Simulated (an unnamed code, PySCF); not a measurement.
Al(Me)(PH2)2 (CH₇AlP₂), SMILES [CH3][Al]([PH2])[PH2].

Coordinates come from a ωB97X-D3(BJ)/def2-SVP optimisation. One conformer was computed; it need not be the lowest.

Vertical ionisation energy (IE) and electron affinity (EA) in eV. Rows of orbital energies are one-electron estimates. Where ΔSCF, EOM or ADC give a negative EA the extra electron is unbound and the value depends on the basis.

| level | IE | EA |
|---|---|---|
| −ε(HOMO), −ε(LUMO), ωB97X/def2-TZVP (PySCF) | 9.04 | -0.70 |
| −ε(HOMO), −ε(LUMO), PBE/def2-TZVP (PySCF) | 5.78 | 1.89 |
| ΔSCF, CAM-B3LYP/def2-SVPD (unnamed code), final states of multiplicity 2 and 2 | 8.78 | -0.40 |
| ΔSCF, PBE/def2-SVPD (unnamed code), final states of multiplicity 2 and 2 | 8.39 | -0.24 |

Task: What vertical singlet–triplet gap does ΔSCF give with CAM-B3LYP/def2-SVPD (unnamed code) and with PBE/def2-SVPD (unnamed code)? (An estimate is asked for; the answer gives what the named calculation found.)

Result: 4.28 and 3.72 eV (triplet above singlet where positive).
